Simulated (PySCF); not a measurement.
One of the candidates below gave these computed data.

All candidates are C6H5NOS.

| technique | computed result |
| --- | --- |
| 1H NMR | chemical shifts (computed TMS as zero) by class: 3.96 (1 H), 3.44 (1 H), 2.83 (1 H), 2.42 (1 H), 2.35 (1 H) ppm [GIAO PBE0/pcSseg-1] |
| Dipole | 5.67 D [PBE0/pcSseg-1] |
| Rotational structure | rotational constants A, B, C: 2.695, 1.035, 0.855 GHz [GFN2-xTB] |
| NMR, other nuclei | isotropic shieldings of nuclei other than C and H, by class: -55 (1 N), 166 (1 O), 88 (1 S) ppm [GIAO PBE0/pcSseg-1] |
| 13C NMR | chemical shifts (computed TMS as zero) by class: 119.9 (1 C), 88.0 (1 C), 84.7 (1 C), 59.5 (1 C), 45.6 (1 C), 27.9 (1 C) ppm [GIAO PBE0/pcSseg-1] |

Gas-phase values; electronic properties from PySCF, density fitting. Levels stand in brackets. Geometry: GFN2-xTB, one conformer, isolated molecule. NMR values are class means; diastereotopic atoms form classes of their own.

Task: Which candidate is it?
A. `Oc1cc2[nH]ccc2s1`
B. `Oc1c[nH]c2ccsc12`
C. `C#C[C@@H]1C[C@@H](C#N)[S@]1=O`
D. `C#Cc1cc(OC)sn1`

Result: C. It is `C#C[C@@H]1C[C@@H](C#N)[S@]1=O`. Numbering: `[CH:1]#[C:2][C@@H:3]1[CH2:4][C@@H:5]([C:6]#[N:7])[S@:8]1=[O:9]`. 6 carbons fall into 6 classes; from least to most shielded: nitrile carbon [C6] (119.9 ppm), terminal alkyne carbon [C1] (88.0 ppm), alkyne carbon [C2] (84.7 ppm), ring sp3 carbon bound to sulfur [C3] (59.5 ppm), ring sp3 carbon bound to sulfur [C5] (45.6 ppm), four-membered-ring carbon [C4] (27.9 ppm). Hydrogen classes from least to most shielded: 1 H on an sp3 carbon bound to sulfur, C3 (3.96 ppm), 1 H on an sp3 carbon bound to sulfur, C5 (3.44 ppm), 1 H on a four-membered-ring carbon, C4 (2.83 ppm), 1 H on a terminal alkyne carbon, C1 (2.42 ppm), 1 H on a four-membered-ring carbon, C4 (2.35 ppm). The other shieldings belong to: -55 ppm, nitrile nitrogen [N7]; 166 ppm, sulfinyl oxygen [O9]; 88 ppm, sulfinyl sulfur [S8]. The optimised geometry has point group C1 and is an asymmetric top.

The others, at the same levels:
- `C#Cc1cc(OC)sn1` fails: its computed 13C shifts are 197.7 (1 C), 150.4 (1 C), 108.0 (1 C), 85.7 (1 C), 83.6 (1 C), 60.2 (1 C) ppm, 1H shifts are 6.45 (1 H), 4.03 (3 H), 2.66 (1 H) ppm and smallest rotational constant is 0.719 GHz (against 0.855 GHz).
- `Oc1c[nH]c2ccsc12` fails: its computed 13C shifts are 145.1 (1 C), 138.0 (1 C), 129.5 (1 C), 120.4 (1 C), 114.6 (1 C), 107.6 (1 C) ppm, 1H shifts are 7.22 (1 H), 6.86 (1 H), 6.86 (1 H), 6.62 (1 H), 3.57 (1 H) ppm and rotational constant A is 2.522 GHz (against 2.695 GHz).
- `Oc1cc2[nH]ccc2s1` fails: its computed 13C shifts are 172.7 (1 C), 135.2 (1 C), 120.2 (1 C), 119.1 (1 C), 106.6 (1 C), 90.8 (1 C) ppm, 1H shifts are 7.48 (1 H), 6.65 (1 H), 6.50 (1 H), 6.00 (1 H), 4.24 (1 H) ppm and rotational constant A is 3.610 GHz (against 2.695 GHz).

Each candidate is one conformer, not necessarily the lowest. The conformers computed, where there is a choice (atom-mapped SMILES and torsion angles):
- `[CH:1]#[C:2][c:3]1[cH:4][c:5]([O:6][CH3:7])[s:8][n:9]1`: C4–C5–O6–C7 0°
- `[OH:1][c:2]1[cH:3][nH:4][c:5]2[cH:6][cH:7][s:8][c:9]12`: H–O1–C2–C3 180°
- `[OH:1][c:2]1[cH:3][c:4]2[nH:5][cH:6][cH:7][c:8]2[s:9]1`: H–O1–C2–C3 0°

Time and hardware: 5 timed runs behind this (inputs of 14 atoms) took 23 to 45 s of wall time each (median 31 s), on one thread of Arm Neoverse V1 or Intel Xeon Platinum 8259CL (where recorded). Some hosts were shared, so the times are rough.
